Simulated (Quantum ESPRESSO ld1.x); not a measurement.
Neutral astatine, configuration [Hg] 6p5. Calculated with ld1.x of Quantum ESPRESSO 7.5: non-relativistic Kohn-Sham, revPBE, spin-unpolarised, spherical densities, point nucleus; relativity is left out, which matters for an element this heavy.

Normalised radial functions P(r) = r R(r), r in bohr:

r             4f
0.002008  0.0000
0.003168  0.0000
0.004998  0.0000
0.007886  0.0001
0.01254   0.0004
0.01979   0.0024
0.03122   0.0118
0.04926   0.0518
0.07834   0.1965
0.1236    0.5712
0.195     1.1933
0.3077    1.6222
0.4855    1.2988
0.7721    0.5372
1.218     0.0976
1.922     0.0056
3.032     0.0001
4.823     0.0000
7.609     0.0000

4f: eigenvalue -219.02 eV, 0 radial nodes, <r> = 0.409 bohr, 90 % of the charge inside 0.641 bohr.

Time and hardware: the calculation behind this took 0.82 s on one thread (processor not recorded).
